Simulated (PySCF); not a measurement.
This PySCF input asks for the NMR shieldings of SMILES [Se]1[C@@H](F)[Si@@H](F)C1, C$_{2}$H$_{4}$F$_{2}$SeSi; the geometry comes from GFN2-xTB.

```python
import basis_set_exchange as bse
import numpy as np
from pyscf import gto, dft
from pyscf.prop import nmr

atoms = """
F     1.255135   -0.154492   -1.981946
C     1.232537   -0.138612   -0.615014
Se    0.475690   -1.835228    0.119641
C    -1.076519   -0.679933    0.616938
Si   -0.168682    0.931579    0.170840
F    -0.948206    1.803402   -0.926975
H     2.264285    0.002315   -0.285248
H    -1.932863   -0.921563   -0.010222
H    -1.347016   -0.827471    1.658558
H     0.254521    1.824657    1.230900
"""
names = dict.fromkeys(["F", "C", "Se", "Si", "H"], "pcSseg-1")
basis = {el: gto.basis.parse(bse.get_basis(n, elements=[el], fmt="nwchem")) for el, n in names.items()}
mol = gto.M(atom=atoms, basis=basis, charge=0, verbose=0)
mf = dft.RKS(mol, xc="PBE0")
mf.grids.level = 2
mf.grids.alignment = dft.numint.BLKSIZE   # the property module wants whole blocks of grid points
mf.conv_tol = 1e-9
mf.kernel()

calc = nmr.RKS(mf)   # GIAO
C = mf.mo_coeff
Co = C[:, mf.mo_occ > 0]
resp = mf.gen_response(singlet=True, hermi=2)
def vind(x):   # induced exchange potential for any number of trial vectors
    d = np.einsum("pi,xij,qj->xpq", C, 2 * x.reshape(-1, C.shape[1], Co.shape[1]), Co, optimize=True)
    return np.einsum("xpq,pi,qj->xij", resp(d - d.transpose(0, 2, 1)), C, Co, optimize=True).ravel()
mo1, _ = nmr.rhf.solve_mo1(calc, with_cphf=vind)
sigma = calc.kernel(mo1)
for i, s in enumerate(sigma):   # ppm
    w = np.linalg.eigvalsh((s + s.T) / 2)
    print("%2d %-2s iso %8.1f  s11 %8.1f  s22 %8.1f  s33 %8.1f" % (i, mol.atom_pure_symbol(i), w.mean(), *w))
```

Task: What are the results?

Result: 
```
 0 F  iso    381.0  s11    320.6  s22    347.9  s33    474.5
 1 C  iso     73.0  s11     26.0  s22     82.4  s33    110.6
 2 Se iso   1419.6  s11    772.2  s22   1346.5  s33   2140.0
 3 C  iso    160.8  s11    118.3  s22    168.2  s33    196.0
 4 Si iso    337.6  s11    308.8  s22    340.4  s33    363.5
 5 F  iso    338.4  s11    270.1  s22    356.1  s33    388.9
 6 H  iso     24.8  s11     19.1  s22     26.7  s33     28.8
 7 H  iso     28.1  s11     23.4  s22     25.7  s33     35.3
 8 H  iso     29.1  s11     24.0  s22     26.9  s33     36.5
 9 H  iso     26.1  s11     22.7  s22     23.9  s33     31.7
```

These numbers come from an equivalent density-fitted implementation of the same equations, which agrees with the script to about 0.01 ppm for H and up to a few tenths of a ppm for heavy atoms, so last digits may differ.

Relativistic effects, spin–orbit coupling among them, are left out; they matter for Se and for the light atoms bonded to it.

Size and cost of the density-fitted run: 153 basis functions, 33 s wall time on 1 thread of an Arm Neoverse N1, shared host; peak memory 0.8 GiB.
